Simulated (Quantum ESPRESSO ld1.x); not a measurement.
Q: These are the eigenvalues of the occupied orbitals of an atom or ion with whole-number occupations (eV). Calculated with ld1.x of Quantum ESPRESSO 7.5: Dirac Kohn-Sham, PBEsol, spin-unpolarised, spherical densities, point nucleus.

orbital  eigenvalue
1s1/2       -147464
2s1/2      -32322.3
2p1/2      -31423.5
2p3/2      -25534.5
3s1/2      -11674.3
3p1/2      -11285.0
3p3/2      -9832.61
3d3/2      -9272.44
3d5/2      -8987.54
4s1/2      -5843.14

Which element is it, and in what charge state? The configuration may be excited. Open shells, if any, are shared by 2j + 1.

A: Z = 100, fermium, charge +71: Fm71+ in [Ar] 3d10 4s1. The list shows which subshells hold electrons but not how many an open one holds; the 1s level, -5419.2 hartree, gives Z - s = 104.1 by -(Z - s)^2/2, which with screening and relativity narrows Z to a few neighbours, and the depths of the outer levels then fix element, charge and occupations together.

Timing: the run behind this took 0.61 s of wall time on one thread (processor not recorded).
